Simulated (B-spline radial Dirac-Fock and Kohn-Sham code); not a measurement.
**Kohn-Sham estimates against Dirac-Fock for the levels of Th**

System: atomic thorium, configuration [Rn] 6d3 7s1 (an excited configuration).

The density-functional columns are spherical, spin-unpolarised Dirac-Kohn-Sham results without Breit or QED terms: −ε is minus the orbital energy of the initial state and ΔSCF the difference of two total energies. The reference in the last column comes from ΔSCF Dirac-Fock with Breit, self-energy and vacuum polarisation, finite nucleus, configuration average. All numbers are from a radial B-spline solver, in eV; a selection of levels is shown. For the 1s level of heavy atoms much of the gap between ΔSCF and the reference is the Breit and QED part, -681.2 eV here; for other levels the error of the functional can be larger.

```tsv
level	LDA −ε	LDA ΔSCF	Dirac-Fock
1s	109581.9	110324.0	109649.4
2s	20301.0	20442.5	20484.6
2p1/2	19585.5	19771.0	19699.6
2p3/2	16156.5	16302.2	16307.1
3s	5086.0	5128.7	5198.5
3p1/2	4755.9	4802.3	4844.7
3p3/2	3970.8	4010.7	4060.7
3d3/2	3434.6	3483.1	3500.0
3d5/2	3273.3	3319.6	3341.4
4s	1276.7	1295.7	1343.2
4p1/2	1128.2	1147.3	1184.6
4p3/2	925.6	943.0	980.7
4d3/2	685.4	702.8	726.0
4d5/2	647.9	664.9	688.3
4f5/2	332.5	350.0	351.8
4f7/2	322.9	340.2	342.6
5s	280.6	290.1	305.4
5p1/2	223.8	232.9	242.8
5p3/2	177.1	185.4	196.5
5d3/2	93.58	101.0	101.5
5d5/2	86.71	93.93	94.61
6p1/2	28.44	32.84	32.34
6p3/2	20.57	24.61	24.34
6d	2.67	5.63	4.25
7s	4.21	6.62	5.27
```

Values without a named source are computed, but for edge energies of neutral atoms, which are taken from tables.
